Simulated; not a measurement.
`OC1([SiH3])CC1`, relaxed with RKS PBE0-D4/def2-TZVP in the Gaussian-basis code of the program from a PBE-D4/def2-SVP geometry. The force threshold is 0.005 eV/Å; the program also tests the step.

The species carries charge 0 and has multiplicity 1.

Start:

```xyz
13

O    -0.111    1.728   -0.488
C    -0.001    0.357   -0.151
Si   -1.211   -0.200    1.195
C     0.291   -0.537   -1.334
C     1.369   -0.294   -0.307
H     0.237    2.232    0.273
H    -0.994   -1.654    1.532
H    -2.634   -0.003    0.748
H    -0.985    0.627    2.435
H     0.383   -0.007   -2.295
H    -0.188   -1.527   -1.395
H     2.186    0.389   -0.588
H     1.659   -1.111    0.375
```

(1) By how much does the energy fall, and how many steps does the optimiser take? (Best estimate.)

(2) Which bonds change most? (Estimate.)

(3) Give the relaxed structure. (Best estimate.)

Answers

(1) Computed: 0.06 eV, in 6 steps, 1 of them rejected.

(2) Computed: C2–Si3 from 1.893 to 1.870 Å; Si3–H7 from 1.507 to 1.489 Å; C5–H13 from 1.102 to 1.084 Å; C4–H10 from 1.101 to 1.083 Å.

(3) The program gave:
```xyz
13

O    -0.101    1.722   -0.487
C    -0.010    0.358   -0.146
Si   -1.201   -0.203    1.182
C     0.281   -0.530   -1.316
C     1.345   -0.287   -0.294
H     0.268    2.235    0.238
H    -0.959   -1.639    1.486
H    -2.609   -0.019    0.746
H    -0.979    0.599    2.418
H     0.379   -0.018   -2.265
H    -0.189   -1.504   -1.367
H     2.153    0.378   -0.573
H     1.622   -1.091    0.378
```

Wall-clock time of a run on this molecule (13 atoms): PBE0-D4/def2-TZVP relaxation, 18 s. It ran on 4 threads of Intel Xeon Platinum 8488C. The host was shared, so the time is rough. The program was a development build.
